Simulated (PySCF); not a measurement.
Checking a proposed structure

A compound C4H9ClO3Si gives the data below (simulated from a calculation) and was assigned the structure `CO[Si]1(Cl)COCOC1`.

¹³C{¹H} NMR (computed): δ 71.3 (CH), 59.8 (CH3), 59.1 (CH), 44.0 (CH).

¹H NMR (400 MHz, computed): δ 4.75 (m, 1H), 4.69 (m, 1H), 3.69 (m, 1H), 3.55 (s, 3H), 3.13 (m, 1H), 3.05 (m, 1H), 2.81 (br s, 1H).

Method: NMR shieldings at PBE0/pcSseg-1/GIAO, geometry from GFN2-xTB, in PySCF (non-relativistic, one averaged value for each set of equivalent atoms, no solvent model, one conformer).

References, each an isolated molecule treated in the same way: ¹H (σ = 31.72 ppm) and ¹³C (σ = 186.93 ppm) against TMS.

(1) Compare with the shifts computed for the proposed structure, pairing carbons in order of shift.

(2) Which isomer fits?

Results:

(1) Numbering as in the mapped SMILES `[CH3:1][O:2][Si:3]1([Cl:4])[CH2:5][O:6][CH2:7][O:8][CH2:9]1`. Hydrogens are named by the atom that carries them.

| atom | computed for proposal | given list | difference |
| --- | --- | --- | --- |
| C7 | 99.8 | 71.3 | +28.5 |
| C5 | 68.2 | 59.8 | +8.4 |
| C9 | 68.2 | 59.1 | +9.1 |
| C1 | 52.6 | 44.0 | +8.6 |

The rms difference is 16.1 ppm and the largest +28.5 ppm at C7 (sp3 carbon bearing two oxygens). The proposal also would give 3 carbon signals, not 4. The carbon types in order of shift don't match either: CH2, CH2, CH2, CH3 for the proposal against CH, CH3, CH, CH in the data. The proposal doesn't fit.

(2) `CO[C@@H]1[C@@H](Cl)[C@H]1O[SiH2]O`.

1. Carbon types of the structure: 3 × CH, 1 × CH3, leaving 3 H on heteroatoms.
2. δC 71.3, 59.1, 44.0: three-membered-ring carbon; deshielded by the electronegative neighbour.
3. δC 59.8: methyl carbon bonded to O; pulled downfield by the heteroatom.
4. δH 3.55: hydrogen on a methyl carbon bonded to O; its carbon carries O, which withdraws density.
5. δH 2.81: hydrogen on an oxygen bonded to Si; labile proton, position sensitive to the medium.

Other isomers checked: CO[C@@H]1O[SiH2]OC[C@@H]1Cl (rms 17.1 ppm); CO[C@@H]1COC[Si@@H](Cl)O1 (rms 18.3 ppm).

The shifts were computed for this structure.

Exchangeable OH/NH protons stand at their gas-phase positions; hydrogen bonding in a real sample shifts them, mostly to higher δ. Carbons that carry Cl, above all several Cl atoms, come out too deshielded, partly because spin–orbit coupling is missing. Shifts are as computed. Against solution values, carbons near 30 ppm lie about +3 ppm off and those near 130 ppm about +5 ppm; carbons on Cl a further +6 ppm. Of 1211 compounds with measured shifts, 218 miss one by over three times the rms of a fit or turn the order of signals round; such compounds aren't used in these exercises. Multiplicities follow the n + 1 count of equivalent neighbours, as no J values were calculated; m marks all less simple cases, F and P coupling included.

Time and hardware: 4 timed runs behind this (PBE0/pcSseg-1 NMR shielding; inputs of 18 atoms) took 38 to 81 s of wall time each, on one thread of Intel Xeon 6975P-C or Intel Xeon at 2.7 GHz. The hosts were shared with other jobs, which can slow a run.
